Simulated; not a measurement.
Results of a calculation; reference values are marked as such.
As2+, 31 electrons, occupied as [Ne] 3s2 3p5 3d10 4s2 4p2 (not the ground configuration).

Code: a radial shooting solver on a logarithmic mesh with Libxc functionals. Model: scalar-relativistic Kohn-Sham, PBE, spin-polarised, spherical densities, finite nucleus; open shells are filled with parallel spins first; Fermi nuclear charge, rms radius 4.0968 fm.

Energy parts (hartree):
total: -2254.80568
kinetic: 2298.31181
electron-nucleus: -5399.06119
Hartree: 928.24913
exchange-correlation: -82.30543

Orbitals (lengths in bohr, moments of r in powers of bohr):
1s up: occ. 1; eigenvalue (hartree) -432.2091; <r> 0.04550
1s down: occ. 1; eigenvalue (hartree) -432.1773; <r> 0.04549
2s up: occ. 1; eigenvalue (hartree) -56.02417; <r> 0.2027
2s down: occ. 1; eigenvalue (hartree) -56.00371; <r> 0.2027
2p up: occ. 3; eigenvalue (hartree) -49.31774; <r> 0.1771
2p down: occ. 3; eigenvalue (hartree) -49.28468; <r> 0.1771
3s up: occ. 1; eigenvalue (hartree) -8.28620; <r> 0.5930
3s down: occ. 1; eigenvalue (hartree) -8.21367; <r> 0.5937
3p up: occ. 3; eigenvalue (hartree) -6.19656; <r> 0.6089
3p down: occ. 2; eigenvalue (hartree) -6.12471; <r> 0.6098
3d up: occ. 5; eigenvalue (hartree) -2.74683; <r> 0.6490
3d down: occ. 5; eigenvalue (hartree) -2.68257; <r> 0.6490
4s up: occ. 1; eigenvalue (hartree) -1.38723; <r> 1.726
4s down: occ. 1; eigenvalue (hartree) -1.30136; <r> 1.728
4p up: occ. 2; eigenvalue (hartree) -0.95798; <r> 2.007
4p down: occ. 0; eigenvalue (hartree) -0.87301; <r> 2.034

The highest occupied level is 4p up at -26.068 eV. Summed over all electrons, <r^2> = 24.53 bohr^2, which gives a Langevin (diamagnetic) susceptibility term of -19.4 x 10^-6 cm^3/mol.

Run time: the calculation behind this needed 0.13 s on one thread (processor not recorded).
